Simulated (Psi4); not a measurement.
Intended: H₄Cl₄Ga₂N₂, singlet, geometry from GFN2-xTB (such geometries of metal compounds can be far from the true shape), CAM-B3LYP/STO-3G run with Psi4 1.11.

The Psi4 input:
```
memory 2 GB

molecule mol {
0 1
Ga    1.439201   -0.030956   -0.003874
Ga   -1.439195    0.030982    0.005532
N     0.031139    1.449338   -0.014789
H     0.041397    2.051418   -0.840349
H     0.047088    2.066957    0.799163
Cl    2.387569   -0.022362    1.841625
Cl    2.358146   -0.079854   -1.863294
N    -0.031081   -1.449090    0.030682
H    -0.047220   -2.076644   -0.775587
H    -0.041096   -2.040999    0.863609
Cl   -2.374240    0.080103    1.857185
Cl   -2.371520    0.021920   -1.847839
}

set {
  basis sto-3g
  reference rks
  docc [75, 1]
}

energy('cam-b3lyp')
print_variables()
```

What the program printed (banner, timings and long lists left out):

```
   => Loading Basis Set <=

    Name: STO-3G
    Role: ORBITAL
    Keyword: BASIS

Traceback (most recent call last):
  File "psi4", line 375, in <module>
  File "<string>", line 34, in <module>
  File "site-packages/psi4/driver/driver.py", line 533, in energy
  File "site-packages/psi4/driver/procrouting/proc.py", line 2760, in run_scf
  File "site-packages/psi4/driver/procrouting/proc.py", line 1939, in scf_helper
  File "site-packages/psi4/driver/procrouting/proc.py", line 1438, in scf_wavefunction_factory

RuntimeError:
Fatal Error: Input DOCC array has the wrong dimensions
The most recent 5 function calls were:

psi::PsiException::PsiException(std::__cxx11::basic_string<char, std::char_traits<char>, std::allocator<char> >, char const*, int)

Printing out the relevant lines from the Psithon --> Python processed input file:
    ""","mol")
    core.IO.set_default_namespace("mol")
    core.set_global_option("BASIS", "sto-3g")
    core.set_global_option("REFERENCE", "rks")
    core.set_global_option("DOCC", [75, 1])
--> energy('cam-b3lyp')
    print_variables()

!----------------------------------------------------------------------------------!
!                                                                                  !
! Fatal Error: Input DOCC array has the wrong dimensions                           !
! The most recent 5 function calls were:                                           !
! psi::PsiException::PsiException(std::__cxx11::basic_string<char,                 !
!     std::char_traits<char>, std::allocator<char> >, char const*, int)            !
!                                                                                  !
!----------------------------------------------------------------------------------!
```

Problem. Diagnose this run.

Solution. docc doesn't fit the electrons and irreps. The program stops before any SCF cycle: `Fatal Error: Input DOCC array has the wrong dimensions`. Mend: drop docc.
```diff
   reference rks
-  docc [75, 1]
 }
```
The mended run converges to -5736.04082 Eh.
